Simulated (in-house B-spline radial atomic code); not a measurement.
# How G0W0 and RPA depend on the start: Ac²⁺

Configuration [Rn] 7s1, highest spin. Computed with an all-electron radial atomic-structure program (B-spline basis): all electrons, scalar-relativistic (spin-free one-electron X2C), finite nucleus, each spin shell either full or empty, empty states to l = 9 with an (l + 1/2)⁻⁴ tail; G0W0 by contour deformation at full frequency.

Without the two-electron picture change, the correlation of inner shells comes somewhat too large for so heavy an element.

RPA overbinds a lone outer s electron by self-correlation, and G0W0 tends to as well.

```
            start  mean-field 7s up (eV)  G0W0 (eV)  QP weight  RPA correlation (Eh)
     Hartree-Fock                -16.671    -17.751      0.969               -7.3981
         LDA VWN5                -15.199    -18.044      0.910               -7.8942
              PBE                -14.945    -18.007      0.911               -7.8891
             PBE0                -15.512    -17.950      0.936               -7.7494
           r2SCAN                -14.998    -18.019      0.923               -7.7977
            HSE06                -15.206    -17.995      0.925               -7.7626
  B3LYP (VWN-RPA)                -15.489    -17.993      0.933               -7.7768
             SCAN                -15.224    -18.045      0.921               -7.8086
             TPSS                -14.744    -17.987      0.913               -7.8689
        BHandHLYP                -16.006    -17.894      0.953               -7.6258
        CAM-B3LYP                -16.540          ?          ?                     ?
          LC-wPBE                -17.356          ?          ?                     ?
            wB97X                -17.009    -17.817      0.965               -7.6966
           PBEsol                -15.014    -18.019      0.911               -7.8914
             BLYP                -14.894    -18.036      0.913               -7.8885
          r2SCAN0                -15.610    -17.955      0.942               -7.6902
LDA exchange-only                -14.482    -18.039      0.918               -7.8882
```

(1) What G0W0 level, weight and RPA correlation energy follow from the CAM-B3LYP start?

(2) What G0W0 level, weight and RPA correlation energy follow from the LC-wPBE start?

(3) How much of the dependence on the start does G0W0 remove?

Results:

(1) G0W0 level -17.896 eV, weight 0.956, RPA correlation -7.7208 hartree.

(2) G0W0 level -17.808 eV, weight 0.966, RPA correlation -7.7268 hartree.

(3) The mean-field levels span 2.87 eV and the G0W0 levels 0.294 eV. Against 17.436 ± 0.006 eV (NIST, semi-empirical) the G0W0 removal energies are off by +0.32 to +0.61 eV, with spin-orbit coupling, Breit and QED terms left out.

Cost: 13 timed runs behind this took 22 to 29 s of wall time each (median 27 s), on one thread (processor not recorded).
